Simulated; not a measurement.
A set of 12 reactions (redistribution), with CCSD(T)/CBS values in kJ/mol:

```csv
reaction,ΔE
`Cl[CH2][AlH][Cl]` + `[SeH][SiH]1C[SiH2]1` → `Cl[CH2][AlH][SeH]` + `Cl[SiH]1C[SiH2]1`,27.0
`[SiH3][SiH2]S` + `N[SiH2]OP` → `N[SiH2]O[SiH2][SiH3]` + `PS`,-60.6
`C[Se][SiH2]S` + `[OH][Ti]([F])([SH])[Cl]` → `C[Se][Ti]([OH])([F])[Cl]` + `S[SiH2]S`,-2.5
`N[SiH2][SiH2]N` + `CNBO` → `CN[SiH2][SiH2]N` + `NBO`,6.0
`[OH][In]([OH])[O][SiH3]` + `COC[SiH2]F` → `C[O][In]([OH])[O][SiH3]` + `OC[SiH2]F`,17.3
`[SiH3][BH][GeH2][Cl]` + `CCO[SiH2]C` → `C[SiH2]OB[SiH3]` + `C[CH2][GeH2][Cl]`,-210.9
`N#[C][AlH2]` + `BC1C[SiH2]1` → `[AlH2][CH]1C[SiH2]1` + `BC#N`,61.2
`[CH3][SnH2][SiH2]N` + `N[SiH2]S[SiH2]F` → `N[SiH2]S[SiH2]N` + `[CH3][SnH2][SiH2]F`,-3.4
`O=C=[N][Al]([F])[Cl]` + `OB(Cl)CF` → `O=C=[N][Al]([F])[F]` + `OB(Cl)CCl`,-78.4
`[OH][Ga]([OH])[SH]` + `C[Si](C)(O)Cl` → `[CH3][Ga]([OH])[OH]` + `C[Si](O)(S)Cl`,27.2
`C[O][InH][Cl]` + `C[SiH]1C[Se]1` → `C[O][InH][CH3]` + `Cl[SiH]1C[Se]1`,52.4
`[CH2]1[CH2][GeH2]1` + `[F][GaH][CH2]S` → `[F][GeH]1[CH2][CH2]1` + `S[CH2][GaH2]`,57.6
```

Computed with an electronic-structure code on PBE0-D4/def2-TZVP structures; ΔE is electronic, products minus reactants. CBS: MP2 limit from def2 TZ/QZ plus the TZ coupled-cluster correction, frozen cores. This one scheme is used for every species. Functionals use def2-TZVPP. B3LYP here is the variant with VWN-RPA as its local correlation; programs differ in this. def2 core potentials past Kr. For Ga, Ge, In, Se, Sn, Ti outer-core shells are correlated without core-valence functions, which leaves a few kJ/mol of doubt a bond. Scalar relativity is left out up to krypton. Each species was taken in one conformer, which may not be the lowest. Close contacts that the SMILES don't draw, and that count in the energies: Al···Cl 2.46 Å in `Cl[CH2][AlH][Cl]`; S···Ga 2.77 Å in `[F][GaH][CH2]S`; Ga···S 2.62 Å in `S[CH2][GaH2]`.

Problem. Give the mean, mean absolute and largest difference (level minus CCSD(T)/CBS, kJ/mol) for: PBE-D4, PBE0-D4, B3LYP-D4, ωB97X-V, B2PLYP, PBE, r2SCAN, PBE0, HF/def2-TZVPP, CCSD/def2-TZVPP, CCSD(T)/def2-TZVPP, HF/def2-QZVPP, SCS-MP2/def2-QZVPP, CCSD/CBS(def2). (An estimate is asked.)

Solution. The program gave:
```
             level  mean  mean absolute  largest
            PBE-D4   0.9            3.2      9.7
           PBE0-D4   1.6            3.0     10.9
          B3LYP-D4   0.1            2.9      8.7
           ωB97X-V   1.9            3.5     11.7
            B2PLYP   0.6            1.6      5.2
               PBE   1.9            3.6     10.7
            r2SCAN   2.0            3.1      9.9
              PBE0   2.5            3.3     12.0
     HF/def2-TZVPP   4.7            7.4     21.4
   CCSD/def2-TZVPP   1.3            1.7      6.8
CCSD(T)/def2-TZVPP   0.7            1.3      5.3
     HF/def2-QZVPP   4.3            7.2     19.0
SCS-MP2/def2-QZVPP  -0.6            1.4     -6.3
    CCSD/CBS(def2)   0.5            1.1      2.2
```

The largest T1 diagnostic in the set is 0.025, for `[OH][Ti]([F])([SH])[Cl]` (customary mark 0.02).

CCSD(T)/CBS is a level of theory with its own doubt, and the functionals carry their triple-zeta basis error, so these figures describe this set and don't rank the functionals.

Wall times of runs on species here (5 to 15 atoms): PBE-D4/def2-TZVPP single point (48 runs), 0.75 to 13 s each on 2 to 4 threads, plus one NVIDIA H100 GPU for 5 of the runs; B3LYP-D4/def2-TZVPP single point (48 runs), 1 to 18 s each on 2 to 4 threads, plus one NVIDIA H100 GPU for 5 of the runs; wB97X-V/def2-TZVPP single point (48 runs), 2.3 to 27 s each on 2 to 4 threads, plus one NVIDIA H100 GPU for 5 of the runs; CCSD(T)/def2-QZVPP single point (6 runs), 6.5 to 47 s each on 2 threads, plus one NVIDIA H100 GPU for 3 of the runs; PBE0-D4/def2-TZVP relaxation (48 runs), 5.5 s to 8.1 min each on 2 to 4 threads, plus one NVIDIA H100 GPU for 7 of the runs; PBE0-D4/def2-TZVP vibrational analysis (30 runs), 11 s to 6.1 min each on 2 to 4 threads. They ran on various AMD EPYC, Arm Neoverse and Intel Xeon processors (where recorded). Some hosts and some GPUs were shared with other jobs. The program was a development build.
